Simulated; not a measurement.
Results of a calculation; reference values are marked as such.
Species: Pa. Configuration: [Rn] 5f2 6d1 7s2.

Level of theory: Dirac Kohn-Sham, exchange-only B88, spin-unpolarised, spherical densities, point nucleus; open shells fill j = l - 1/2 first (a radial shooting solver on a logarithmic mesh with Libxc functionals).

Energy parts (hartree):
total: -27298.3796
kinetic: 33312.4411
electron-nucleus: -70348.1905
Hartree: 10202.8072
exchange: -465.4373

Orbitals (lengths in bohr, moments of r in powers of bohr; <r^-3> diverges for s and p1/2; r(90%) holds 90 % of the orbital's charge):
| orbital | occ. | eigenvalue (hartree) | r(90%) | <r^-3> | <r> | <r^2> |
|---|---|---|---|---|---|---|
| 1s1/2 | 2 | -4145.393 | 0.0256 | - | 0.01386 | 0.0002695 |
| 2s1/2 | 2 | -770.8917 | 0.0908 | - | 0.05744 | 0.003980 |
| 2p1/2 | 2 | -742.9128 | 0.0788 | - | 0.04659 | 0.002750 |
| 2p3/2 | 4 | -609.5674 | 0.0922 | 33960 | 0.05669 | 0.003917 |
| 3s1/2 | 2 | -193.7723 | 0.221 | - | 0.1495 | 0.02575 |
| 3p1/2 | 2 | -181.0992 | 0.213 | - | 0.1406 | 0.02317 |
| 3p3/2 | 4 | -150.4647 | 0.238 | 8382 | 0.1588 | 0.02931 |
| 3d3/2 | 4 | -130.3859 | 0.213 | 1490 | 0.1370 | 0.02203 |
| 3d5/2 | 6 | -124.1383 | 0.220 | 1154 | 0.1424 | 0.02367 |
| 4s1/2 | 2 | -48.93869 | 0.467 | - | 0.3256 | 0.1198 |
| 4p1/2 | 2 | -43.25700 | 0.470 | - | 0.3242 | 0.1198 |
| 4p3/2 | 4 | -35.31544 | 0.521 | 2195 | 0.3606 | 0.1477 |
| 4d3/2 | 4 | -26.26283 | 0.531 | 364.9 | 0.3579 | 0.1477 |
| 4d5/2 | 6 | -24.79906 | 0.546 | 275.1 | 0.3689 | 0.1566 |
| 4f5/2 | 6 | -12.91243 | 0.559 | 67.24 | 0.3597 | 0.1519 |
| 4f7/2 | 8 | -12.53516 | 0.567 | 63.02 | 0.3652 | 0.1564 |
| 5s1/2 | 2 | -10.72469 | 0.964 | - | 0.6825 | 0.5209 |
| 5p1/2 | 2 | -8.54358 | 1.01 | - | 0.7116 | 0.5688 |
| 5p3/2 | 4 | -6.69455 | 1.13 | 509.0 | 0.7911 | 0.7025 |
| 5d3/2 | 4 | -3.51379 | 1.30 | 69.06 | 0.8920 | 0.9042 |
| 5d5/2 | 6 | -3.24167 | 1.34 | 51.34 | 0.9206 | 0.9632 |
| 5f5/2 | 2 | -0.05306 | 2.73 | 4.774 | 1.628 | 3.478 |
| 5f7/2 | 0 | -0.02812 | 2.90 | 4.269 | 1.713 | 3.965 |
| 6s1/2 | 2 | -1.62673 | 2.15 | - | 1.514 | 2.561 |
| 6p1/2 | 2 | -1.00589 | 2.45 | - | 1.701 | 3.255 |
| 6p3/2 | 4 | -0.70768 | 2.82 | 78.54 | 1.945 | 4.265 |
| 6d3/2 | 1 | -0.06725 | 5.38 | 4.212 | 3.357 | 13.70 |
| 6d5/2 | 0 | -0.05159 | 5.88 | 2.826 | 3.630 | 16.19 |
| 7s1/2 | 2 | -0.12814 | 6.26 | - | 4.242 | 20.45 |

The highest occupied level is 5f5/2 at -1.444 eV. For comparison, the ionisation energy in NIST's Atomic Spectra Database is 5.9 eV (semi-empirical). In exact Kohn-Sham theory the highest level is minus the ionisation energy, but local and semilocal functionals leave it too shallow, through self-interaction and a potential that decays too fast; potentials with the right tail come closer.

Beside tabulated values, note that spin-unpolarised runs miss the spin-polarisation part of the exchange energy of open shells.

Run time: the run behind this needed 0.32 s on one thread (processor not recorded).
